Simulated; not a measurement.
Input (CCSD(T)/cc-pVDZ):

Input:
```yaml
crystal:
  periodic: [false, false, false]
  atoms:
    - {symbol: B, position_ang: [-0.80953461, 0.63653466, -1.11672204]}
    - {symbol: O, position_ang: [-0.53337405, 1.96334539, -0.84866230]}
    - {symbol: H, position_ang: [0.05058248, 2.10885329, -0.08732984]}
    - {symbol: Se, position_ang: [0.21466719, -0.62660416, 0.32960015]}
    - {symbol: H, position_ang: [0.96539856, 0.30625160, 1.25383317]}
basis:
  gaussian:
    orbitals: cc-pVDZ
total_charge: -1
magnetization: {spin_polarized: false}
correlation: {method: ccsd_t, electrons: outside_noble_gas}
```

End of the output:

```
integrals: 0.04 GiB planned
676 factors; integrals over basis functions are off by at most 1.4e-3 eV
mean field: 0.21 GiB planned
mean field evaluation 1: about -68041.2138 eV, gradient 1.8e1 eV
mean field evaluation 2: about -68041.2587 eV, gradient 1.8e1 eV
mean field evaluation 4: about -68042.4948 eV, gradient 1.7e0 eV
mean field evaluation 8: about -68042.5211 eV, gradient 2.4e-1 eV
mean field evaluation 16: about -68041.2129 eV, gradient 1.8e1 eV
mean field -68042.52163290 eV, -2500.5165491313 hartree, gradient 2.0e-6 eV, S^2 0.000000; 0 other end points of the search recorded, 0 dependent functions left out
16 core orbitals not correlated
reference -68042.52163290 eV, -2500.5165491313 hartree; 9, 9 occupied and 40, 40 virtual orbitals, 676 factors
second order -10.63296556 eV of doubles, -0.00000000 eV of singles
coupled cluster: 0.11 GiB planned
cycle   1  -11.07917690 eV  change   -4.5e-1 eV  update   9.2e-2
cycle   2  -11.40895209 eV  change   -3.3e-1 eV  update   3.1e-2
cycle   3  -11.49335754 eV  change   -8.4e-2 eV  update   1.7e-2
cycle   4  -11.48728575 eV  change    6.1e-3 eV  update   5.4e-3
cycle   5  -11.48649014 eV  change    8.0e-4 eV  update   2.4e-3
cycle   6  -11.48673348 eV  change   -2.4e-4 eV  update   1.1e-3
cycle   7  -11.48638793 eV  change    3.5e-4 eV  update   4.6e-4
cycle   8  -11.48654534 eV  change   -1.6e-4 eV  update   1.8e-4
cycle   9  -11.48659382 eV  change   -4.8e-5 eV  update   6.3e-5
cycle  10  -11.48656017 eV  change    3.4e-5 eV  update   2.5e-5
cycle  11  -11.48657380 eV  change   -1.4e-5 eV  update   1.0e-5
perturbative correction -0.33521458 eV, -0.0123189086 hartree
Total energy: -68054.34342128 eV, -2500.9509918412 hartree
```
